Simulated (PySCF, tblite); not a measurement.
Isomers of C5H4F2, one GFN2-xTB conformer each. Single-point energies are computed at PBE0/pcSseg-1 (PySCF, gas phase, no added dispersion term), electronic only.

```json
{"SMILES": "C#C/C(=C/F)CF", "GFN2-xTB relative energy (kJ/mol)": "0.0"}
{"SMILES": "C#CC(=C)C(F)F", "GFN2-xTB relative energy (kJ/mol)": "0.0"}
{"SMILES": "C#C[C@@]1(F)C[C@H]1F", "GFN2-xTB relative energy (kJ/mol)": "8.2"}
{"SMILES": "C/C(F)=C1C=C\\1F", "GFN2-xTB relative energy (kJ/mol)": "77.9"}
{"SMILES": "C#C/C(F)=C/CF", "GFN2-xTB relative energy (kJ/mol)": "1.0"}
```

Conformers: `[CH:1]#[C:2]/[C:3](=[CH:4]/[F:5])[CH2:6][F:7]` with C2–C3–C6–F7 58°; `[CH:1]#[C:2][C:3](=[CH2:4])[CH:5]([F:6])[F:7]` with C2–C3–C5–F6 -168°; `[CH:1]#[C:2]/[C:3]([F:4])=[CH:5]/[CH2:6][F:7]` with C3–C5–C6–F7 158°.

What does PBE0/pcSseg-1 give for the same structures?

| SMILES | PBE0/pcSseg-1 E (Eh) | PBE0/pcSseg-1 (kJ/mol) | GFN2-xTB (kJ/mol) | point group |
| --- | --- | --- | --- | --- |
| C#CC(=C)C(F)F | -392.06616 | 0.0 | 0.0 | C1 |
| C#C/C(=C/F)CF | -392.05438 | 30.9 | 0.0 | C1 |
| C#C/C(F)=C/CF | -392.05311 | 34.3 | 1.0 | C1 |
| C#C[C@@]1(F)C[C@H]1F | -392.03966 | 69.6 | 8.2 | C1 |
| C/C(F)=C1C=C\1F | -392.02300 | 113.3 | 77.9 | Cs |

Both levels put the same isomer lowest; measured from each level's own lowest isomer, the values differ by up to 61.4 kJ/mol (C#C[C@@]1(F)C[C@H]1F: 8.2 against 69.6). As drawn, the lowest has a C≡C bond and two fluorines on one carbon, which the highest lacks; the highest has a three-membered ring, which the lowest lacks. Neighbours about 10 kJ/mol apart or less (C#C/C(=C/F)CF and C#C/C(F)=C/CF) can change places with a better method, another conformer or zero-point energy.

Which frontier levels, dipoles and rotational constants go with these structures?

| SMILES | HOMO (eV, PBE0/pcSseg-1) | LUMO (eV) | dipole (D) | A, B, C (MHz) |
| --- | --- | --- | --- | --- |
| C#CC(=C)C(F)F | -7.65 | -1.42 | 2.03 | 4473, 1982, 1529 |
| C#C/C(=C/F)CF | -7.32 | -1.06 | 1.85 | 3260, 2131, 1350 |
| C#C/C(F)=C/CF | -7.37 | -1.23 | 1.50 | 6612, 1291, 1095 |
| C#C[C@@]1(F)C[C@H]1F | -7.72 | 0.01 | 1.22 | 3373, 2587, 1784 |
| C/C(F)=C1C=C\1F | -5.95 | -0.33 | 2.93 | 5540, 1628, 1268 |

What happens when harmonic zero-point energies from GFN2-xTB frequencies are added?

```tsv
SMILES	ZPE (kJ/mol)	electronic (kJ/mol)	with ZPE (kJ/mol)
C#CC(=C)C(F)F	187.8	0.0	0.0
C#C/C(=C/F)CF	188.7	30.9	31.8
C#C/C(F)=C/CF	187.7	34.3	34.2
C#C[C@@]1(F)C[C@H]1F	190.0	69.6	71.8
C/C(F)=C1C=C\1F	189.3	113.3	114.8
```

The zero-point energies span 2.3 kJ/mol. The order is unchanged.

Wall time of the runs with 11 atoms in the input: PBE0/pcSseg-1 NMR shielding in PySCF (5 runs), 23 to 31 s each. They ran on one thread of Arm Neoverse N1. The times give a sense of scale. The hosts were shared, so the times are rough.
